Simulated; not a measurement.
Neutral thorium inside a hard spherical wall (all orbitals vanish at R), configuration held at [Rn] 6d2 7s2 and not refilled when levels cross. Method: scalar-relativistic Kohn-Sham, PBE, spin-polarised, spherical densities, finite nucleus; open shells are filled with parallel spins first (spin-orbit coupling, left out, can overturn this in heavy ions); Fermi nuclear charge, rms radius 5.7848 fm; computed with a radial shooting solver on a logarithmic mesh with Libxc functionals. Eigenvalues in eV for spin up, with the zero of energy where the potential of the charges vanishes at infinity; a dash marks a level that is unbound or too diffuse for the functional's potential to be trusted. A positive occupied level is held by the wall or, in an anion where self-interaction has pushed it up, behind a barrier. The pressure on the wall is -dE/dV.

R (bohr)  E (hartree)  kinetic (hartree)    e(6s)    e(6p)   e(7s)   e(6d)  e(7p, empty)  e(7d, empty)  pressure (GPa)
free      -26433.4812          30776.965  -45.885  -23.567  -4.699  -3.458        -1.390             -               0
20        -26433.4812          30776.965  -45.885  -23.567  -4.699  -3.458        -1.389             -        < 0.0001
12        -26433.4809          30776.969  -45.859  -23.541  -4.679  -3.436        -1.302         1.719         0.00536
10        -26433.4787          30776.990  -45.738  -23.424  -4.587  -3.335        -1.055         2.877          0.0610
7         -26433.4273          30777.311  -44.458  -22.208  -3.418  -2.254         1.192         8.722            2.62
3.5       -26430.5735          30789.327  -29.683   -8.046  27.958  16.379        46.012        74.669             802
1.5       -26301.3424          31193.636   208.53   283.08  659.10  379.02        750.48        847.63          369000

Run times: 7 timed runs behind this took 0.39 to 0.45 s of wall time each (median 0.42 s), on one thread (processor not recorded).
